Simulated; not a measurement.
All-electron atom: Eu V in [Xe] 4f5 (the NIST ground configuration).

Method: scalar-relativistic Kohn-Sham, SOGGA, spin-polarised, spherical densities, finite nucleus; open shells are filled with parallel spins first (spin-orbit coupling, left out, can overturn this in heavy ions); Fermi nuclear charge, rms radius 5.1115 fm; computed with a radial shooting solver on a logarithmic mesh with Libxc functionals.

Energy parts (hartree):
| part | energy |
|---|---|
| total | -10836.1637 |
| kinetic | 11607.5438 |
| electron-nucleus | -26304.5428 |
| Hartree | 4096.9712 |
| exchange-correlation | -236.1359 |

Orbitals (lengths in bohr, moments of r in powers of bohr):
| orbital | occ. | eigenvalue (hartree) | <1/r> |
|---|---|---|---|
| 1s up | 1 | -1778.425 | 70.19 |
| 1s down | 1 | -1778.425 | 70.19 |
| 2s up | 1 | -293.6804 | 16.27 |
| 2s down | 1 | -293.6786 | 16.27 |
| 2p up | 3 | -261.9247 | 15.23 |
| 2p down | 3 | -261.9235 | 15.23 |
| 3s up | 1 | -66.21886 | 5.957 |
| 3s down | 1 | -66.14506 | 5.962 |
| 3p up | 3 | -56.33389 | 5.609 |
| 3p down | 3 | -56.26056 | 5.614 |
| 3d up | 5 | -43.09107 | 5.323 |
| 3d down | 5 | -43.03441 | 5.328 |
| 4s up | 1 | -14.76510 | 2.516 |
| 4s down | 1 | -14.59469 | 2.515 |
| 4p up | 3 | -11.49919 | 2.317 |
| 4p down | 3 | -11.33011 | 2.316 |
| 4d up | 5 | -6.94332 | 2.045 |
| 4d down | 5 | -6.77653 | 2.042 |
| 4f up | 5 | -1.99797 | 1.555 |
| 4f down | 0 | -1.84574 | 1.532 |
| 5s up | 1 | -3.30803 | 1.015 |
| 5s down | 1 | -3.22464 | 1.000 |
| 5p up | 3 | -2.45184 | 0.8821 |
| 5p down | 3 | -2.38933 | 0.8663 |

The highest occupied level is 4f up at -54.368 eV. Summed over all electrons, <r^2> = 32.41 bohr^2, which gives a Langevin (diamagnetic) susceptibility term of -25.7 x 10^-6 cm^3/mol. The spin density at the nucleus is 0.65 e/bohr^3 (1s 0.01, 2s -0.78, 3s -11.82, 4s 1.60, 5s 11.64). Spin moment in Bohr magnetons: 5.

The run behind this took 0.23 s of wall time on one thread (processor not recorded).
